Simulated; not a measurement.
The actinium ion Ac39+, configuration [Kr] 4d10 4f4. Calculated with a radial shooting solver on a logarithmic mesh with Libxc functionals: scalar-relativistic Kohn-Sham, PBE, spin-polarised, spherical densities, finite nucleus; open shells are filled with parallel spins first (spin-orbit coupling, left out, can overturn this in heavy ions); Fermi nuclear charge, rms radius 5.6697 fm.

Normalised radial functions P(r) = r R(r), r in bohr:

```
   r/bohr * 4p up, o 4d up, + 4d down (the largest magnitude, 2.03, reaches the edge; | marks zero, & curves that meet)
0.0005648                             &
0.0006368                             &
0.0007179                             &
0.0008095                             &
0.0009127                             &
 0.001029                             &
  0.00116                             &
 0.001308                             &
 0.001475                             &
 0.001663                             &
 0.001875                             &
 0.002131                             &
 0.002403                             &*
 0.002709                             &*
 0.003055                             &*
 0.003444                             &*
 0.003883                             &*
 0.004378                             &*
 0.004936                             & *
 0.005566                             & *
 0.006275                             & *
 0.007075                             &  *
 0.007978                             &  *
 0.008995                             &   *
  0.01014                             &    *
  0.01143                             &    *
  0.01289                             |&    *
  0.01454                             |&     *
  0.01639                             |&      *
  0.01848                             |&       *
  0.02083                             | &       *
  0.02349                             | &        *
   0.0267                             |  &       *
   0.0301                             |   &       *
  0.03394                             |    &     *
  0.03827                             |     &    *
  0.04315                             |       &*
  0.04865                             |      * &
  0.05485                             |   *      &
  0.06185                             |*           &
  0.06973                          *  |             &
  0.07862                     *       |              +o
  0.08864                 *           |               &
  0.09995              *              |               &
   0.1127             *               |             &
   0.1271             *               |           &
   0.1433                *            |       &
   0.1615                     *       | &
   0.1821                         &  *|
   0.2053                  &          |      *
   0.2315            &                |              *
    0.261       &                     |                    *
   0.2943    &                        |                         *
   0.3345   &                         |                          *
   0.3771     &                       |                        *
   0.4252        &                    |                    *
   0.4794            &                |               *
   0.5406                 &           |          *
   0.6095                     &       |      *
   0.6872                        &    |   *
   0.7748                           & | *
   0.8736                            &|*
    0.985                             &
    1.111                             &
```

4p up: eigenvalue -2331.0 eV, 2 radial nodes at r = 0.0630, 0.186 bohr, <r> = 0.341 bohr, 90 % of the charge inside 0.488 bohr. 4d up: eigenvalue -2017.6 eV, 1 radial node at r = 0.169 bohr, <r> = 0.344 bohr, 90 % of the charge inside 0.502 bohr. 4d down: eigenvalue -2009.4 eV, 1 radial node at r = 0.169 bohr, <r> = 0.344 bohr, 90 % of the charge inside 0.503 bohr.

Run time: the run behind this took 0.19 s of wall time on one thread (processor not recorded).
